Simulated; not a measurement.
Computed with an electronic-structure code on PBE0-D4/def2-TZVP structures; ΔE is electronic, products minus reactants. CCSD(T)/CBS adds triple-zeta CCSD(T) − MP2 to the extrapolated MP2 energy (def2 sets, frozen cores). For Se outer-core shells are correlated without core-valence functions, which leaves a few kJ/mol of doubt a bond. Scalar relativity is left out up to krypton. Each species was taken in one conformer, which may not be the lowest. Close contacts that the SMILES don't draw, and that count in the energies: Al···F 2.01 Å in `FC[Se][AlH2]`.

Reaction (redistribution): `CC1N[SiH2]1` + `FC[Se][AlH2]` → `C[C@@H]1N[Si@@H]1F` + `C[Se][AlH2]`

| species | CCSD(T)/CBS(def2) energy (Eh) |
| --- | --- |
| `CC1N[SiH2]1` | -424.06056 |
| `FC[Se][AlH2]` | -2782.98290 |
| `C[C@@H]1N[Si@@H]1F` | -523.32566 |
| `C[Se][AlH2]` | -2683.80327 |

Work out ΔE.

ΔE = (-523.32566) + (-2683.80327) − (-424.06056) − (-2782.98290) = -0.08547 Eh = -53.6 kcal/mol.

Largest T1 diagnostic among the species: 0.012.

In def2-TZVPP, CCSD(T) changes the Hartree–Fock value by +3.4 kcal/mol (the triples alone add +0.9 kcal/mol) and MP2 changes it by +1.4 kcal/mol. From PBE to PBE0 (25 % exact exchange), in def2-TZVPP and without D4, ΔE moves by −1.4 kcal/mol.

Wall-clock times of runs on species here (8 to 11 atoms): PBE0-D4/def2-TZVPP single point (4 runs), 2.5 to 4.2 s each; PBE0-D4/def2-TZVP vibrational analysis (3 runs), 98 s to 3.3 min each. They ran on 2 to 4 threads of Arm Neoverse V1 (where recorded). Some hosts were shared with other jobs. The program was a development build.
